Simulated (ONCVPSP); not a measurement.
**praseodymium: ONCV pseudisation with PBE, fully relativistic reference atom.**

Pr, optimised norm-conserving Vanderbilt (ONCV), made with ONCVPSP 4.0.1 (PBE, fully relativistic). Core [Kr] 4d10, reference 4f3 5s2 5p6 6s2. Waves: 5s+6s: rc 2.30 bohr, ncon 4, nbas 8, qcut 6.5 1/bohr, 2 projectors; 5p: rc 2.05 bohr, ncon 4, nbas 7, qcut 8.1 1/bohr, 1 projector; d scattering state at 0.47 Ha: rc 2.45 bohr, ncon 5, nbas 10, qcut 4.2 1/bohr, 2 projectors, debl 1 Ha; 4f: rc 0.90 bohr, ncon 3, nbas 7, qcut 12.6 1/bohr, 2 projectors, debl 2.7 Ha. Local part: polynomial inside 0.85 bohr (lpopt 3, dvloc0 2 Ha). Core correction: none.

Open shells are filled in proportion to 2j + 1.

In the d channel the program set the typed energies aside and used 0.050, 1.050 Ha (j = l + 1/2; the other j can differ).

All-electron outer shells of the reference configuration (PBE, scalar-relativistic, ld1.x):

```
shell  level (eV)  outermost node (bohr)  outermost maximum (bohr)
   5s      -39.03                   0.74                      1.35
   5p      -21.47                   0.79                      1.53
   6s       -3.46                   1.81                      3.85
   4f       -1.25                      –                      0.69
```

What does a ghost test show?

Ghosts flagged at negative energy: s at -259.5 eV, p3/2 at -97.7 eV, p1/2 at -76.4 eV; GHOST(+) flagged for d5/2 at 112.3 eV, d3/2 at 114.6 eV. A true bound ghost makes a file unfit for plane-wave use.

Tests left out (the all-electron energies of this program are off by 10 to 40 meV for near-neutral 4f atoms).

Time and hardware: the ONCVPSP run behind this needed 12 s of wall time on one thread (processor not recorded).
